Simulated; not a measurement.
Isolated molecules relaxed with PBE0-D4/def2-TZVP; ΔE leaves out vibrations. CBS: MP2 limit from def2 TZ/QZ plus the TZ coupled-cluster correction, frozen cores. This one scheme is used for every species. DFT in def2-TZVPP. Each species was taken in one conformer, which may not be the lowest.

Consider the ligand exchange at the Si–C bond: `C#CC(=C)[SiH3]` + `NBO` → `OBN[SiH3]` + `C#CC=C`.

CCSD(T)/CBS gives -44.8 kJ/mol.

Question: Another level gave -39.5 kJ/mol. Which?
A. ωB97X-V/def2-TZVPP
B. PBE0/def2-TZVPP
C. PBE-D4/def2-TZVPP
D. HF/def2-TZVPP

Answer: B. PBE0 -39.5, ωB97X-V -44.0, PBE-D4 -34.3, HF/def2-TZVPP -55.8 kJ/mol.

Largest T1 diagnostic among the species: 0.013.

In def2-TZVPP, CCSD(T) changes the Hartree–Fock value by +11.5 kJ/mol (the triples alone add +2.4 kJ/mol) and MP2 changes it by +13.1 kJ/mol. From PBE to PBE0 (25 % exact exchange), in def2-TZVPP and without D4, ΔE moves by −3.6 kJ/mol.

CCSD(T)/CBS has its own doubt, a few kJ/mol and more with outer-core shells, so smaller differences from it don't rank the levels.

Wall times of runs on species here (7 to 11 atoms): PBE-D4/def2-TZVPP single point (4 runs), 0.9 to 1.6 s each; PBE0-D4/def2-TZVP vibrational analysis (3 runs), 33 to 93 s each. They ran on 2 to 4 threads of Arm Neoverse V2 or Intel Xeon 6975P-C (where recorded). Some hosts were shared with other jobs. The program was a development build.
